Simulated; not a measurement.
Reactions of CH₄BF₂N (`NBC(F)F`).

Gas-phase electronic energies from the program, PBE0-D4/def2-TZVP geometries. CBS: MP2 limit from def2 TZ/QZ plus the TZ coupled-cluster correction, frozen cores. This one scheme is used for every species. Functionals use def2-TZVPP. B3LYP here is the variant with VWN-RPA as its local correlation; programs differ in this. def2 core potentials past Kr. For I outer-core shells are correlated without core-valence functions, which leaves a few kJ/mol of doubt a bond. One conformer a species, not always the lowest.

```tsv
reaction	CCSD(T)/CBS(def2) (kJ/mol)
`NBC(F)F` + CH₃NH₂ → `NBCN` + `FCF`	6
`NBC(F)F` + `[CH3][AlH][OH]` → `[CH3][AlH][O]BN` + `FCF`	-119
`NBC(F)F` + HI → `FC(F)I` + `BN`	?
`NBC(F)F` + `N=CO` → `N=C(O)BN` + `FCF`	-22
`NBC(F)F` + `O[SiH3]` → `FC(F)O[SiH3]` + `BN`	16
`NBC(F)F` + NH₃ → `NBN` + `FCF`	-91
`NBC(F)F` + H₂O → `NBO` + `FCF`	?
`NBC(F)F` + `O[SiH3]` → `NBO[SiH3]` + `FCF`	-123
```

Task: Fill in the missing values. (Estimate.)

Result: The calculation gave: `NBC(F)F` + HI → `FC(F)I` + `BN`: +52.7 kJ/mol; `NBC(F)F` + H₂O → `NBO` + `FCF`: -115.8 kJ/mol.

Largest T1 diagnostic: 0.014, for `N=C(O)BN`.

Wall-clock times of runs on species here (2 to 12 atoms): PBE0-D4/def2-TZVPP single point (18 runs), 0.2 to 4.9 s each; PBE0-D4/def2-TZVP vibrational analysis (17 runs), 0.8 s to 3.5 min each. They ran on 2 to 4 threads of various AMD EPYC, Arm Neoverse and Intel Xeon processors (where recorded). Some hosts were shared with other jobs. The program was a development build.
